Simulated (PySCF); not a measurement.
# Vertical excitation energies

Species: ZnMe(iPr), C₄H₁₀Zn (singlet state).
Structure used (PBE0-D3(BJ)/def2-SVP), in Å, numbered top down from 1:
```
atom  x, y, z in Å
Zn1   -0.332    0.001    1.108
C2    -0.311    0.034    3.058
H3    -0.790    0.947    3.451
H4     0.718    0.005    3.451
H5    -0.850   -0.830    3.480
C6    -0.355   -0.030   -0.862
C7     0.313   -1.282   -1.427
C8     0.252    1.241   -1.453
H9    -1.425   -0.059   -1.146
H10   -0.165   -2.211   -1.075
H11    1.380   -1.341   -1.151
H12    0.275   -1.298   -2.533
H13    0.213    1.234   -2.559
H14   -0.270    2.153   -1.120
H15    1.315    1.358   -1.179
```

Theory: PySCF, TDDFT PBE0/def2-SVPD, vertical, gas phase, core orbitals frozen in the response.

```
state  E (eV)  λ (nm)       f  main configurations (H = HOMO, L = LUMO)
   S1    5.19   238.8  0.0010                                 H→L (96%)
   S2    5.26   235.7  0.0050                               H→L+1 (99%)
   S3    5.76   215.1   0.182                               H→L+2 (94%)
   S4    6.68   185.6   0.111                               H→L+3 (95%)
   S5    7.29   170.0   0.060                               H-1→L (93%)
   S6    7.36   168.4  0.0093                H-1→L+2 (70%), H→L+4 (26%)
   S7    7.36   168.4   0.089                             H-1→L+1 (91%)
   S8    7.57   163.7   0.140   H→L+4 (56%), H-1→L+2 (21%), H→L+6 (17%)
   S9    7.67   161.7  0.0029                               H→L+5 (91%)
  S10    7.78   159.4   0.057                  H→L+6 (72%), H→L+4 (14%)
  S11    8.00   155.0   0.079                               H-2→L (90%)
  S12    8.03   154.4   0.016                             H-2→L+1 (96%)
  S13    8.16   151.9  0.0098                               H-3→L (95%)
  S14    8.18   151.6  0.0025              H-2→L+2 (71%), H-3→L+1 (25%)
  S15    8.24   150.4  0.0003              H-3→L+1 (73%), H-2→L+2 (24%)
```

Triplets (Tamm–Dancoff): T1 4.95 eV, H→L (93%); T2 5.03 eV, H→L+1 (98%); T3 5.05 eV, H→L+2 (90%); T4 6.47 eV, H→L+3 (67%), H-1→L (23%).

The lowest singlet lies at 5.19 eV (239 nm, ultraviolet) and is very weak; its leading configuration is HOMO→LUMO (96%). The most intense listed level is S3 at 5.76 eV (215 nm, f = 0.182), 0.57 eV above S1. S6/S7 lie within about 0.01 eV of each other. For S1 the Löwdin share of zinc is 15% in HOMO and 60% in LUMO (ligand-to-metal charge transfer by this measure); for S3 the Löwdin share of zinc is 15% in HOMO and 47% in LUMO+2. Orbital energies (eV): HOMO-3 -9.34, HOMO-2 -9.15, HOMO-1 -8.40, HOMO -6.51, LUMO -0.02, LUMO+1 0.04, LUMO+2 0.17. Weighted by f, the mean energy of these states is 7.02 eV. Of the 15 states listed, 8 reach f = 0.01 and 1 stays under 0.0005. Singlets were solved by full linear response, triplets in the Tamm–Dancoff approximation.

On one thread of an Arm Neoverse V1, shared host with 32 logical CPUs at a one-minute load of 37, this took 54 s (with the writing of density and orbital grids) and 0.91 GiB of memory at its peak.
